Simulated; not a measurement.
`CC[N](CC)[Zr]([OH])([Cl])[N](C)C` from Hartree–Fock to CCSD(T)

```xyz
28

C     0.176   -2.539    0.856
C    -0.226   -1.163    1.366
N    -0.967   -0.369    0.404
C    -2.351   -0.779    0.286
C    -3.132    0.074   -0.696
Zr   -0.168    1.144   -0.708
O    -0.305    0.867   -2.614
Cl   -1.107    3.237    0.028
N     1.795    1.158   -0.267
C     2.933    0.909   -1.114
C     2.156    1.566    1.070
H     0.723   -3.091    1.626
H    -0.692   -3.138    0.574
H     0.822   -2.445   -0.021
H    -0.824   -1.272    2.284
H     0.680   -0.623    1.656
H    -2.832   -0.719    1.274
H    -2.422   -1.831   -0.026
H    -4.174   -0.247   -0.738
H    -3.129    1.129   -0.401
H    -2.727   -0.011   -1.709
H    -0.716    0.574   -3.423
H     3.574    1.798   -1.199
H     2.607    0.632   -2.118
H     3.554    0.092   -0.720
H     2.767    2.479    1.063
H     2.723    0.784    1.596
H     1.264    1.785    1.671
```

The species carries charge 0 and has multiplicity 1. Correlated methods include outer-core shells of Zr, which these sets cover unevenly. Zr takes the def2 core potential. The structure was optimised at the PBE0-D4/def2-TZVP level. It is one conformer, not always the lowest. Frozen core, restricted reference.

| basis | HF (Eh) | MP2 corr. | CCSD corr. | (T) | CCSD(T) total |
| --- | --- | --- | --- | --- | --- |
| def2-SVP | -926.64480 | -1.79219 | -1.89571 | -0.06228 | -928.60279 |
| def2-TZVPP | -927.28511 | -2.28053 | -2.35996 | -0.10292 | -929.74799 |
| def2-QZVPP | -927.32174 | -2.46462 | – | – | – |

Wall times of runs on this molecule (28 atoms): PBE0-D4/def2-TZVPP single point, 14 s; CCSD(T)/def2-SVP single point, 24 s; MP2/def2-QZVPP single point, 40 s; PBE0-D4/def2-TZVP relaxation, 72 s; CCSD(T)/def2-TZVPP single point, 2.4 min. They ran on one NVIDIA H100 GPU, with 11 threads (processor not recorded). The program was a development build.
